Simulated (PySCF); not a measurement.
PySCF input (BP86/def2-TZVPD):

```python
from pyscf import gto, scf, dft

mol = gto.M(
    atom='''
    Cs   -0.00000000   -0.00000000   -0.30204412
    O     0.00000000    0.00000000    2.07655333
    ''',
    basis='def2-tzvpd',
    ecp='def2-tzvp',
    charge=0,
    spin=1,
    symmetry='C2v',
    verbose=4,
)

mf = dft.UKS(mol, xc='bp86').density_fit(auxbasis='def2-universal-jkfit')
mf.grids.level = 3
mf.conv_tol = 1e-9
mf.max_cycle = 100
mf.max_memory = 1500
mf.kernel()
if not mf.converged:
    mf = mf.newton()
    mf.kernel(mf.make_rdm1())
mf.analyze()
```

End of the output:

```
Extra cycle  E= -95.3976099325737  delta_E= -2.84e-14  |g|= 1.05e-06  |ddm|= 1.14e-06
converged SCF energy = -95.3976099325737  <S^2> = 0.7540626  2S+1 = 2.0040585
**** SCF Summaries ****
Total Energy =                         -95.397609932573687
Nuclear Repulsion Energy =              16.018161957686452
One-electron Energy =                 -170.051907386946681
Two-electron Energy =                   58.636135496686535
Two-electron Coulomb Energy =           70.465930703396367
DFT Exchange-Correlation Energy =      -11.829795206709829
HOMO-LUMO gap [eV] =                     0.946976743862296
Wave-function symmetry = A1
alpha occupancy for each irrep:     A1   A2   B1   B2
                                     5    0    2    2
beta  occupancy for each irrep:     A1   A2   B1   B2
                                     4    0    2    2
**** MO energy ****
alpha MO #1 (A1 #1), energy= -18.6820493702913 occ= 1
alpha MO #2 (A1 #2), energy= -0.971876638094045 occ= 1
alpha MO #3 (A1 #3), energy= -0.721862609792282 occ= 1
alpha MO #4 (B1 #1), energy= -0.479259131649026 occ= 1
alpha MO #5 (B2 #1), energy= -0.479259131520169 occ= 1
alpha MO #6 (A1 #4), energy= -0.467535974560676 occ= 1
alpha MO #7 (A1 #5), energy= -0.208271669561462 occ= 1
alpha MO #8 (B1 #2), energy= -0.158559164169349 occ= 1
alpha MO #9 (B2 #2), energy= -0.158559164220067 occ= 1
alpha MO #10 (A1 #6), energy= -0.0444430692968609 occ= 0
alpha MO #11 (B1 #3), energy= -0.00315503435831499 occ= 0
alpha MO #12 (B2 #3), energy= -0.00315503435926079 occ= 0
alpha MO #13 (A1 #7), energy= 0.000460986946593566 occ= 0
alpha MO #14 (A2 #1), energy= 0.0167426406124852 occ= 0
alpha MO #15 (A1 #8), energy= 0.0167831424326667 occ= 0
alpha MO #16 (A1 #9), energy= 0.0247387221418044 occ= 0
alpha MO #17 (B1 #4), energy= 0.030774848779947 occ= 0
alpha MO #18 (B2 #4), energy= 0.0307748487613925 occ= 0
alpha MO #19 (A1 #10), energy= 0.037564077625945 occ= 0
alpha MO #20 (B1 #5), energy= 0.0562715689759096 occ= 0
alpha MO #21 (B2 #5), energy= 0.0562715689904286 occ= 0
alpha MO #22 (A2 #2), energy= 0.0569763267776767 occ= 0
alpha MO #23 (A1 #11), energy= 0.0570664077340239 occ= 0
alpha MO #24 (A1 #12), energy= 0.0610504177200817 occ= 0
alpha MO #25 (B1 #6), energy= 0.0902713556267224 occ= 0
alpha MO #26 (B2 #6), energy= 0.0902713556339018 occ= 0
alpha MO #27 (A1 #13), energy= 0.107497062565834 occ= 0
alpha MO #28 (A1 #14), energy= 0.164691698924521 occ= 0
alpha MO #29 (B1 #7), energy= 0.168201186475044 occ= 0
alpha MO #30 (B2 #7), energy= 0.168201186447861 occ= 0
alpha MO #31 (A1 #15), energy= 0.237899310381884 occ= 0
alpha MO #32 (B1 #8), energy= 0.317040948060065 occ= 0
alpha MO #33 (B2 #8), energy= 0.317040948094035 occ= 0
alpha MO #34 (A1 #16), energy= 0.319008940789148 occ= 0
alpha MO #35 (A2 #3), energy= 0.334914007116437 occ= 0
alpha MO #36 (A1 #17), energy= 0.334925527215239 occ= 0
alpha MO #37 (A1 #18), energy= 0.409631434554146 occ= 0
alpha MO #38 (A2 #4), energy= 0.412572376882036 occ= 0
alpha MO #39 (A1 #19), energy= 0.412573261144885 occ= 0
alpha MO #40 (B1 #9), energy= 0.456489621717175 occ= 0
alpha MO #41 (B2 #9), energy= 0.456489621763593 occ= 0
alpha MO #42 (B1 #10), energy= 0.54168729025762 occ= 0
alpha MO #43 (B2 #10), energy= 0.541687290250176 occ= 0
alpha MO #44 (A1 #20), energy= 0.595540672397576 occ= 0
alpha MO #45 (A1 #21), energy= 0.63243645533319 occ= 0
alpha MO #46 (B1 #11), energy= 0.662914077352084 occ= 0
alpha MO #47 (B2 #11), energy= 0.662914077312049 occ= 0
alpha MO #48 (A1 #22), energy= 0.860984318347853 occ= 0
alpha MO #49 (A1 #23), energy= 0.97465728235629 occ= 0
alpha MO #50 (A1 #24), energy= 1.74071352307628 occ= 0
alpha MO #51 (A2 #5), energy= 1.74800022225936 occ= 0
alpha MO #52 (A1 #25), energy= 1.74814011300223 occ= 0
alpha MO #53 (B1 #12), energy= 1.74965675366492 occ= 0
alpha MO #54 (B2 #12), energy= 1.74965675362411 occ= 0
alpha MO #55 (B1 #13), energy= 2.68640578775769 occ= 0
alpha MO #56 (B2 #13), energy= 2.6864057877202 occ= 0
alpha MO #57 (A1 #26), energy= 2.7284320303544 occ= 0
alpha MO #58 (A1 #27), energy= 3.08570903073065 occ= 0
alpha MO #59 (B1 #14), energy= 5.07840967615734 occ= 0
alpha MO #60 (B2 #14), energy= 5.07840967611182 occ= 0
alpha MO #61 (A1 #28), energy= 5.09965860203239 occ= 0
alpha MO #62 (A2 #6), energy= 5.10045361385524 occ= 0
alpha MO #63 (A1 #29), energy= 5.10475993356005 occ= 0
alpha MO #64 (B1 #15), energy= 5.14726108032835 occ= 0
alpha MO #65 (B2 #15), energy= 5.147261080328 occ= 0
alpha MO #66 (A1 #30), energy= 6.30150906000278 occ= 0
alpha MO #67 (B1 #16), energy= 6.31378988416889 occ= 0
alpha MO #68 (B2 #16), energy= 6.31378988413141 occ= 0
alpha MO #69 (A1 #31), energy= 6.33608965008324 occ= 0
alpha MO #70 (A2 #7), energy= 6.33865603529924 occ= 0
alpha MO #71 (A1 #32), energy= 20.126283173983 occ= 0
alpha MO #72 (A1 #33), energy= 42.9837281665921 occ= 0
beta  MO #1 (A1 #1), energy= -18.6602286529893 occ= 1
beta  MO #2 (A1 #2), energy= -0.96973300016321 occ= 1
beta  MO #3 (A1 #3), energy= -0.66655163219864 occ= 1
beta  MO #4 (B1 #1), energy= -0.478133500286165 occ= 1
beta  MO #5 (B2 #1), energy= -0.478133500160109 occ= 1
beta  MO #6 (A1 #4), energy= -0.457533767968847 occ= 1
beta  MO #7 (B1 #2), energy= -0.138725171386885 occ= 1
beta  MO #8 (B2 #2), energy= -0.13872517149307 occ= 1
beta  MO #9 (A1 #5), energy= -0.103924417644819 occ= 0
beta  MO #10 (A1 #6), energy= -0.0422041176931245 occ= 0
beta  MO #11 (B1 #3), energy= -0.00183639265502777 occ= 0
beta  MO #12 (B2 #3), energy= -0.00183639265248642 occ= 0
beta  MO #13 (A1 #7), energy= 0.00357931737920935 occ= 0
beta  MO #14 (A2 #1), energy= 0.0169222035668799 occ= 0
beta  MO #15 (A1 #8), energy= 0.0169481794615375 occ= 0
beta  MO #16 (A1 #9), energy= 0.0263806076192091 occ= 0
beta  MO #17 (B1 #4), energy= 0.0314325420532395 occ= 0
beta  MO #18 (B2 #4), energy= 0.0314325420329175 occ= 0
beta  MO #19 (A1 #10), energy= 0.0395628597378172 occ= 0
beta  MO #20 (A2 #2), energy= 0.0574105193716509 occ= 0
beta  MO #21 (A1 #11), energy= 0.0574666556769948 occ= 0
beta  MO #22 (B1 #5), energy= 0.0584037310147501 occ= 0
beta  MO #23 (B2 #5), energy= 0.0584037310288208 occ= 0
beta  MO #24 (A1 #12), energy= 0.0660604222044653 occ= 0
beta  MO #25 (B1 #6), energy= 0.0910460502484361 occ= 0
beta  MO #26 (B2 #6), energy= 0.0910460502529709 occ= 0
beta  MO #27 (A1 #13), energy= 0.109883042485471 occ= 0
beta  MO #28 (B1 #7), energy= 0.169131123476472 occ= 0
beta  MO #29 (B2 #7), energy= 0.169131123464008 occ= 0
beta  MO #30 (A1 #14), energy= 0.175918430268439 occ= 0
[...]
```
